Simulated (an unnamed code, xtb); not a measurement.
Stretching the Ge1–H2 bond in GeH2O (SMILES [OH][GeH]) (multiplicity 1 held, fragments rigid). Energies count from the point at 1.623 Å.
Geometry at that point (charge 0, multiplicity 1):
```xyz
4

Ge    -0.235    -0.201     0.247
H     -1.411    -0.032    -0.859
O      1.025     0.681    -0.689
H      0.738     1.016    -1.545
```

```json
[
 {"level": "GFN2-xTB", "energy at R = 5.194 Å (kJ/mol)": "357.8", "cost": "-"},
 {"level": "R-HF/cc-pVDZ", "energy at R = 5.194 Å (kJ/mol)": "590.3", "cost": "-"},
 {"level": "U-HF/cc-pVDZ", "energy at R = 5.194 Å (kJ/mol)": "214.9", "cost": "-"},
 {"level": "R-MP2/cc-pVDZ", "energy at R = 5.194 Å (kJ/mol)": "404.7", "cost": "-"},
 {"level": "U-MP2/cc-pVDZ", "energy at R = 5.194 Å (kJ/mol)": "272.5", "cost": "-"},
 {"level": "R-SCS-MP2/cc-pVDZ", "energy at R = 5.194 Å (kJ/mol)": "372.1", "cost": "-"},
 {"level": "U-SCS-MP2/cc-pVDZ", "energy at R = 5.194 Å (kJ/mol)": "282.5", "cost": "-"},
 {"level": "R-CCSD/cc-pVDZ", "energy at R = 5.194 Å (kJ/mol)": "321.5", "cost": "-"},
 {"level": "U-CCSD/cc-pVDZ", "energy at R = 5.194 Å (kJ/mol)": "285.8", "cost": "-"},
 {"level": "R-CCSD(T)/cc-pVDZ", "energy at R = 5.194 Å (kJ/mol)": "221.0", "cost": "-"},
 {"level": "U-CCSD(T)/cc-pVDZ", "energy at R = 5.194 Å (kJ/mol)": "286.6", "cost": "-"},
 {"level": "R-CCSDT/cc-pVDZ", "energy at R = 5.194 Å (kJ/mol)": "289.0", "cost": "-"},
 {"level": "R-CCSDT(Q)/cc-pVDZ", "energy at R = 5.194 Å (kJ/mol)": "284.9", "cost": "-"},
 {"level": "CASSCF(2,2)/cc-pVDZ", "energy at R = 5.194 Å (kJ/mol)": "263.4", "cost": "-"},
 {"level": "SC-NEVPT2 on CASSCF(2,2)/cc-pVDZ", "energy at R = 5.194 Å (kJ/mol)": "271.3", "cost": "×1"},
 {"level": "FIC-NEVPT4(SD) on CASSCF(2,2)/cc-pVDZ", "energy at R = 5.194 Å (kJ/mol)": "281.7", "cost": "×1"},
 {"level": "FIC-MRCISD on CASSCF(2,2)/cc-pVDZ", "energy at R = 5.194 Å (kJ/mol)": "284.4", "cost": "-"},
 {"level": "FIC-MRCISD+Q on CASSCF(2,2)/cc-pVDZ", "energy at R = 5.194 Å (kJ/mol)": "286.5", "cost": "×1"}
]
```

The rows run from 214.9 (U-HF/cc-pVDZ) to 590.3 kJ/mol (R-HF/cc-pVDZ). In cc-pVDZ the value moves U-HF 214.9, U-MP2 272.5, U-CCSD 285.8, U-CCSD(T) 286.6, a shift of 71.7 from U-HF to U-CCSD(T). At this length R-CCSD ends too high (321.5) and R-CCSD(T) too low (221.0), against 286.5 kJ/mol from FIC-MRCISD+Q: this is a failure of these methods on a closed-shell reference once the bond is broken, not the bond's true energy.

Restricted levels (R-, RO-) in cc, def2 and unpolarised 6-31G sets keep to the state of the molecule at rest. U- levels take the lowest unrestricted solution at each point, which mixes spins at long bonds. Active spaces are followed from a long bond inwards. Levels need not reach the same state.

Correlated levels freeze the cores. Filled d and f shells under p-block atoms count as core.

Doubts at one or more of the structures used: a restricted determinant that unrestricted orbitals would lower (R-HF/cc-pVDZ, R-MP2/cc-pVDZ, R-SCS-MP2/cc-pVDZ, R-CCSD/cc-pVDZ, R-CCSD(T)/cc-pVDZ, R-CCSDT/cc-pVDZ, R-CCSDT(Q)/cc-pVDZ); a spin-contaminated determinant (U-HF/cc-pVDZ, U-MP2/cc-pVDZ, U-SCS-MP2/cc-pVDZ, U-CCSD/cc-pVDZ, U-CCSD(T)/cc-pVDZ); other coupled-cluster roots lie near (R-CCSD/cc-pVDZ, R-CCSD(T)/cc-pVDZ, R-CCSDT/cc-pVDZ, R-CCSDT(Q)/cc-pVDZ); T1 above 0.05 (R-CCSD/cc-pVDZ, R-CCSD(T)/cc-pVDZ, R-CCSDT/cc-pVDZ, R-CCSDT(Q)/cc-pVDZ).

Codes used: unnamed code; xtb for the GFN methods.  The GFN methods have no spin term and hold the electronic entropy of 300 K.

Costs are rough ratios of core time to FIC-NEVPT4(SD) on CASSCF(2,2)/cc-pVDZ (about 1.9 s over the structures, on one shared machine); a dash marks a level with no comparable run of its own.
